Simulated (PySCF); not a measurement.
The scaffold SiH2(OH)-X carries different groups X. Isolated molecules, 0 K electronic values unless said otherwise. One relaxed conformer stands for each flexible species; it need not be the lowest. Strings in code marks are SMILES.

B3LYP has the VWN-RPA correlation part, as in Gaussian. Excitations are Tamm–Dancoff values on a coarser integration grid. The basis has no diffuse functions, so Rydberg states are missing or too high.

A: X = boryl (`O[SiH2]B`)
B: X = methylsulfinyl
C: X = thioformyl
D: X = dimethylamino (`CN(C)[SiH2]O` (C–N–Si–O torsion -73°, N–Si–O–H torsion -68°))
E: X = bromo (`O[SiH2]Br` (H–O–Si–Br torsion 58°))
F: X = fluoromethyl (`FC[SiH2]O` (H–O–Si–C torsion 60°, O–Si–C–F torsion -60°))

### Question
Rank these by HOMO–LUMO gap (lowest first), as B3LYP-D3(BJ)/def2-TZVP // PBE0-D4/def2-TZVP run with PySCF gives it.

### Answer
C (3.48 eV), A (5.09 eV), B (5.95 eV), D (6.63 eV), E (7.96 eV), F (8.01 eV)
